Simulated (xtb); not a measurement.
NO2, charge -1, singlet, geometry from GFN2-xTB (a state made from the parent by changing its charge); GFN2-xTB run with xtb 6.7.1.

Here is a job for xtb.
```
$ xtb mol.xyz --gfn 2 --chrg -1 --uhf 0 --json

# file mol.xyz
3

O      1.08426907    -0.21140789    -0.00015868
N      0.00420718     0.46024537     0.01152242
O     -1.08795035    -0.19130681    -0.00992344
```

Output, abridged:

```
   ID    Z sym.   atoms
    1    8 O      1, 3
    2    7 N      2

           -------------------------------------------------
          |                Calculation Setup                |
           -------------------------------------------------

           -------------------------------------------------
          |                 G F N 2 - x T B                 |
           -------------------------------------------------

          ...................................................
          :                      SETUP                      :
          :.................................................:
          :  # basis functions                  12          :
          :  # atomic orbitals                  12          :
          :  # shells                            6          :
          :  # electrons                        18          :
          :  max. iterations                   250          :
          :  Hamiltonian                  GFN2-xTB          :
          :  restarted?                      false          :
          :  GBSA solvation                  false          :
          :  PC potential                    false          :
          :  electronic temp.          300.0000000     K    :
          :  accuracy                    1.0000000          :
          :  -> integral cutoff          0.2500000E+02      :
          :  -> integral neglect         0.1000000E-07      :
          :  -> SCF convergence          0.1000000E-05 Eh   :
          :  -> wf. convergence          0.1000000E-03 e    :
          :  Broyden damping             0.4000000          :
          :  net charge                         -1          :
          :  unpaired electrons                  0          :
          ...................................................

 iter      E             dE          RMSdq      gap      omega  full diag
   1    -11.0946759 -0.110947E+02  0.949E+00    2.63       0.0  T
   2    -11.1706921 -0.760162E-01  0.336E+00    2.02       1.0  T
   3    -11.1712215 -0.529381E-03  0.192E+00    1.96       1.0  T
   4    -11.1713616 -0.140104E-03  0.176E-01    1.81       1.0  T
   5    -11.1713615  0.852613E-07  0.411E-02    1.81       1.4  T
   6    -11.1713632 -0.168172E-05  0.196E-03    1.81      29.4  T
   7    -11.1713632 -0.167626E-09  0.763E-04    1.81      75.7  T
   8    -11.1713632 -0.247489E-09  0.874E-05    1.81     660.5  T

   *** convergence criteria satisfied after 8 iterations ***

         :::::::::::::::::::::::::::::::::::::::::::::::::::::
         ::                     SUMMARY                     ::
         :::::::::::::::::::::::::::::::::::::::::::::::::::::
         :: total energy             -11.150824933012 Eh    ::
         :: gradient norm              0.000038224094 Eh/a0 ::
         :: HOMO-LUMO gap              1.812006808023 eV    ::
         ::.................................................::
         :: SCC energy               -11.171363215884 Eh    ::
         :: -> isotropic ES            0.202136757967 Eh    ::
         :: -> anisotropic ES         -0.009994484215 Eh    ::
         :: -> anisotropic XC          0.003816403470 Eh    ::
         :: -> dispersion             -0.000874165432 Eh    ::
         :: repulsion energy           0.020538282872 Eh    ::
         :: add. restraining           0.000000000000 Eh    ::
         :: total charge              -1.000000000000 e     ::
         :::::::::::::::::::::::::::::::::::::::::::::::::::::

           -------------------------------------------------
          |                Property Printout                |
           -------------------------------------------------

    * Orbital Energies and Occupations

         #    Occupation            Energy/Eh            Energy/eV
      -------------------------------------------------------------
         1        2.0000           -0.4548570             -12.3773
         2        2.0000           -0.4386408             -11.9360
         3        2.0000           -0.3533603              -9.6154
         4        2.0000           -0.3055772              -8.3152
         5        2.0000           -0.2964477              -8.0668
         6        2.0000           -0.2768959              -7.5347
         7        2.0000           -0.1869327              -5.0867
         8        2.0000           -0.1665611              -4.5324
         9        2.0000           -0.1025626              -2.7909 (HOMO)
        10                         -0.0359726              -0.9789 (LUMO)
        11                          0.3867991              10.5253
        12                          0.5111260              13.9084
      -------------------------------------------------------------
                  HL-Gap            0.0665900 Eh            1.8120 eV
             Fermi-level           -0.0692676 Eh           -1.8849 eV

     #   Z          covCN         q      C6AA      α(0)
     1   8 O        0.923    -0.539    24.633     6.656
     2   7 N        1.844     0.078    20.528     6.715
     3   8 O        0.923    -0.539    24.633     6.656

 Mol. C6AA /au·bohr⁶  :        208.656898
 Mol. C8AA /au·bohr⁸  :       4331.766658
 Mol. α(0) /au        :         20.026598

Wiberg/Mayer (AO) data.
largest (>0.10) Wiberg bond orders for each atom

 ---------------------------------------------------------------------------
     #   Z sym  total        # sym  WBO       # sym  WBO       # sym  WBO
 ---------------------------------------------------------------------------
     1   8 O    1.822 --     2 N    1.496     3 O    0.326
     2   7 N    2.993 --     1 O    1.496     3 O    1.496
     3   8 O    1.822 --     2 N    1.496     1 O    0.326
 ---------------------------------------------------------------------------

Topologies differ in total number of bonds
Writing topology from bond orders to xtbtopo.mol

molecular dipole:
                 x           y           z       tot (Debye)
 q only:        0.004       0.478       0.012
   full:        0.003       0.291       0.007       0.739
molecular quadrupole (traceless):
                xx          xy          yy          xz          yz          zz
 q only:       -4.494       0.062       2.174      -0.031      -0.003       2.320
  q+dip:       -5.790       0.074       2.181      -0.043      -0.035       3.609
   full:       -5.639       0.066       1.480      -0.045      -0.067       4.159

           -------------------------------------------------
          | TOTAL ENERGY              -11.150824933012 Eh   |
          | GRADIENT NORM               0.000038224094 Eh/α |
          | HOMO-LUMO GAP               1.812006808023 eV   |
           -------------------------------------------------

normal termination of xtb
```
